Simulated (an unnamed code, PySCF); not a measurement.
H6O3Si2 (SMILES O[Si](O)(O)[SiH3]), singlet, at a GFN2-xTB geometry, with bond 8-4 at 1.8 times its length. Base run: CASSCF(4,4)/6-31G in PySCF.

Here is a job for PySCF.
```python
from pyscf import gto, scf, mcscf
import numpy

mol = gto.M(
    atom='''
O    -1.744954    0.039343    0.535940
Si   -0.304813   -0.190528   -0.197797
O    -0.463009    0.343366   -1.732445
O    -0.064790   -1.803327   -0.278308
Si    1.396720    0.873041    0.906347
H    -2.011639   -0.548292    1.235240
H    -1.005438    1.105192   -1.908082
H     0.854499   -2.452603   -1.569443
H     1.478914    0.500850    2.326040
H     1.267441    2.337131    0.883127
H     2.720119    0.578921    0.338086
''',
    basis='6-31g',
    charge=0,
    spin=0,
    verbose=4,
)

mf = scf.RHF(mol)
mf.kernel()
mc = mcscf.CASSCF(mf, 4, 4)
mc.fix_spin_(ss=0.0)
mc.kernel()
occ = numpy.linalg.eigvalsh(mc.fcisolver.make_rdm1(mc.ci, mc.ncas, mc.nelecas))[::-1]
ss = mc.fcisolver.spin_square(mc.ci, mc.ncas, mc.nelecas)[0]
print('natural occupations', occ.round(4), ' <S^2>', round(ss, 4))
```

Programs used: unnamed code, PySCF; a row that names a program was run with it.

Each row names what was changed in the base input (with any setting that the change needs).

```
change                                            ΔE vs base (mEh)  natural occupations  <S^2> of the state
------------------------------------------------  ----------------  -------------------  ------------------
base                                                         0.000  1.98 1.78 0.22 0.02                0.00
orbitals = fixed (CASCI); correction = SC-NEVPT2            -443.4  2.00 1.97 0.03 0.00                0.00
active space = 10 electrons, 9 orbitals                          ?                    ?                0.00
active space = 10 electrons, 8 orbitals                          ?                    ?                0.00
state_average = 2 states                                     1.184                    -                   -
active space = 6 electrons, 8 orbitals                           ?                    ?                0.00
start = MP2 natural orbitals                                -7.995  1.98 1.81 0.19 0.02                0.00
correction = SC-NEVPT2                                      -443.4  1.98 1.78 0.22 0.02                0.00
conv_tol = 1e-5                                              0.000  1.98 1.78 0.22 0.02                0.00
fix_spin_ = off                                              0.000  1.98 1.78 0.22 0.02                0.00
code = unnamed                                               -7.970                    -                   -
```

**Question.** Fill in the missing entries.

**Answer.** 
- active space = 10 electrons, 9 orbitals, ΔE vs base (mEh): -61.037
- active space = 10 electrons, 9 orbitals, natural occupations: 2.00 1.98 1.98 1.98 1.84 0.16 0.02 0.02 0.02
- active space = 10 electrons, 8 orbitals, ΔE vs base (mEh): -24.998
- active space = 10 electrons, 8 orbitals, natural occupations: 2.00 2.00 1.98 1.98 1.82 0.18 0.02 0.02
- active space = 6 electrons, 8 orbitals, ΔE vs base (mEh): -57.041
- active space = 6 electrons, 8 orbitals, natural occupations: 1.98 1.97 1.82 0.18 0.02 0.02 0.01 0.00

Active orbitals are taken around the Fermi level unless the row says otherwise; CASSCF can end in different local minima, and two programs can end on different orbitals. State-averaged rows give the lowest state.
